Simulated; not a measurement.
# Molecular dynamics of H$_{10}$SO$_{4}$

The input (input.yaml):

```yaml
crystal:
  lattice:
    - [6.16224, 0.0, 0.0]
    - [0.0, 6.16224, 0.0]
    - [0.0, 0.0, 6.16224]
  atoms:
    - { symbol: O, position: [0.87656939, 0.18348924, 0.50613429] }
    - { symbol: H, position: [0.82780728, 0.04872689, 0.57797049] }
    - { symbol: H, position: [0.74081207, 0.26648782, 0.49228164] }
    - { symbol: O, position: [0.71102614, 0.85188099, 0.76822945] }
    - { symbol: H, position: [0.66308084, 0.95985387, 0.87783542] }
    - { symbol: H, position: [0.57983719, 0.7788935, 0.71739287] }
    - { symbol: O, position: [0.62083669, 0.22688914, 1.02182916] }
    - { symbol: H, position: [0.76877642, 0.28512292, 1.0373987] }
    - { symbol: H, position: [0.56145012, 0.31069296, 0.89924484] }
    - { symbol: O, position: [0.48023664, 0.43350217, 0.48475618] }
    - { symbol: H, position: [0.34416379, 0.44316578, 0.56929173] }
    - { symbol: H, position: [0.43669607, 0.38576566, 0.34067489] }
    - { symbol: S, position: [0.10303893, 0.46632873, 0.86133116] }
    - { symbol: H, position: [-0.03832967, 0.63348461, 0.82020355] }
    - { symbol: H, position: [0.0060381, 0.33437082, 0.70330033] }
basis:
  ecutwfc: 420.0
kpoints:
  mp_grid: { grid: [1, 1, 1] }
hamiltonian:
  xc: pbe
  dispersion: d3bj
scf:
  occupations: { method: fermi_dirac, width: 0.05 }
  lower_state_search: "off"
md:
  timestep: 0.5
  n_steps: 300
  ensemble: nvt_langevin
  temperature: 400.0
  initial_velocities: maxwell_boltzmann
  seed: 80735
  friction: 0.02
```

Run as:

```bash
$ dft run input.yaml --threads 1 --pin off --max-ram 3072MiB --backend cpu --events-out ev --progress --plain --runs-dir out
```

It starts from a partly relaxed structure (largest force component 0.42 eV/Å).

Output, in part (step lines):

```
md step     0: t =     0.00 fs  T =   373.3 K  F+E_penalty+E_count = -3332.89965900 eV  E_kin = 0.723856 eV  (8 SCF iters)
md step     1: t =     0.50 fs  T =   346.7 K  F+E_penalty+E_count = -3332.85964579 eV  E_kin = 0.672219 eV  (7 SCF iters)
md step     2: t =     1.00 fs  T =   276.7 K  F+E_penalty+E_count = -3332.77428165 eV  E_kin = 0.536499 eV  (7 SCF iters)
md step     3: t =     1.50 fs  T =   217.9 K  F+E_penalty+E_count = -3332.67612387 eV  E_kin = 0.422405 eV  (7 SCF iters)
md step     4: t =     2.00 fs  T =   163.6 K  F+E_penalty+E_count = -3332.60391947 eV  E_kin = 0.317241 eV  (7 SCF iters)
md step     5: t =     2.50 fs  T =   181.7 K  F+E_penalty+E_count = -3332.59138299 eV  E_kin = 0.352319 eV  (5 SCF iters)
md step     6: t =     3.00 fs  T =   204.1 K  F+E_penalty+E_count = -3332.63568870 eV  E_kin = 0.395694 eV  (5 SCF iters)
md step     7: t =     3.50 fs  T =   241.6 K  F+E_penalty+E_count = -3332.69785738 eV  E_kin = 0.468383 eV  (5 SCF iters)
[... lines left out ...]
md step   299: t =   149.50 fs  T =   355.2 K  F+E_penalty+E_count = -3332.47017835 eV  E_kin = 0.688763 eV  (5 SCF iters)
md step   300: t =   150.00 fs  T =   364.6 K  F+E_penalty+E_count = -3332.48318782 eV  E_kin = 0.706930 eV  (7 SCF iters)
```

The steps, from the saved trajectory:

```tsv
time (fs)	T (K)	potential energy less start (eV)
0.0	373	0.000
5.0	257	0.196
10.0	245	0.295
15.0	242	0.306
20.0	289	0.378
25.0	357	0.427
30.0	303	0.421
35.0	343	0.336
40.0	256	0.454
45.0	267	0.410
50.0	296	0.546
55.0	314	0.552
60.0	344	0.525
65.0	401	0.449
70.0	453	0.474
75.0	525	0.472
80.0	551	0.394
85.0	441	0.519
90.0	373	0.504
95.0	293	0.547
100.0	333	0.437
105.0	344	0.462
110.0	395	0.504
115.0	525	0.361
120.0	646	0.181
125.0	567	0.338
130.0	529	0.353
135.0	526	0.344
140.0	451	0.428
145.0	412	0.272
150.0	365	0.416
```

All steps were run. The mean temperature of the second half is 14 % above the set value. A run of 0.15 ps of so small a system gives no equilibrium averages. Limits of this set-up: coarse k mesh.

Mean squared displacements from the first frame to the last, about the centre of mass: O 0.43 Å², H 0.59 Å², S 0.05 Å².

Last frame:

```xyz
15
Lattice="6.1622 0.0000 0.0000 0.0000 6.1622 0.0000 0.0000 0.0000 6.1622" Properties=species:S:1:pos:R:3
O 4.663 1.508 3.026
H 4.478 0.602 3.432
H 3.807 1.946 2.815
O 4.707 5.269 4.501
H 4.155 5.675 5.160
H 4.111 4.659 4.026
O 3.502 0.591 6.318
H 4.243 0.895 6.921
H 2.966 1.319 5.942
O 2.457 3.143 2.815
H 1.619 2.800 3.383
H 2.228 3.722 2.061
S 0.499 2.631 5.200
H 0.042 3.890 5.191
H -0.512 2.292 4.334
```

Time of the run: 3.9 min on 1 thread of Intel(R) Xeon(R) Platinum 8375C CPU @ 2.90GHz (Ice Lake) (shared host), peak memory 0.39 GiB.
